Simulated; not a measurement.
Values are calculated unless marked as measured or tabulated.
Fl III, configuration [Rn] 5f14 6d(3/2: 4, 5/2: 5) 7s2 7p(1/2: 1, 3/2: 0) (not the ground configuration). Code: a radial shooting solver on a logarithmic mesh with Libxc functionals. Model: Dirac Kohn-Sham, BLYP, spin-unpolarised, spherical densities, finite nucleus; Fermi nuclear charge, rms radius 6.1 fm (estimated from 0.836 A^(1/3) + 0.57 fm).

Normalised radial functions P(r) = r R(r) (large component), r in bohr:

r	5f5/2	6d5/2
0.001848	0.0000	0.0001
0.002524	0.0000	0.0002
0.003476	0.0000	0.0006
0.004787	0.0001	0.0014
0.006593	0.0002	0.0032
0.009007	0.0006	0.0073
0.0124	0.0017	0.0162
0.01708	0.0049	0.0342
0.02334	0.0135	0.0664
0.03214	0.0359	0.1198
0.04426	0.0894	0.1884
0.06095	0.2015	0.2392
0.08326	0.3909	0.2057
0.1147	0.6406	0.0259
0.1579	0.7968	-0.2334
0.2157	0.6089	-0.3123
0.2971	-0.0677	-0.0104
0.4091	-0.9326	0.4124
0.5634	-1.3714	0.3662
0.7697	-1.1502	-0.2184
1.06	-0.6185	-0.8029
1.46	-0.2137	-0.9072
1.994	-0.0469	-0.6306
2.746	-0.0054	-0.2876
3.782	-0.0003	-0.0825
5.208	0.0000	-0.0128
7.115	0.0000	-0.0009
9.798	0.0000	0.0000

5f5/2: eigenvalue -120.09 eV, 1 radial node at r = 0.290 bohr, <r> = 0.666 bohr, 90 % of the charge inside 0.999 bohr. 6d5/2: eigenvalue -33.158 eV, 3 radial nodes at r = 0.118, 0.299, 0.696 bohr, <r> = 1.55 bohr, 90 % of the charge inside 2.29 bohr.

The calculation behind this took 0.28 s of wall time on one thread (processor not recorded).
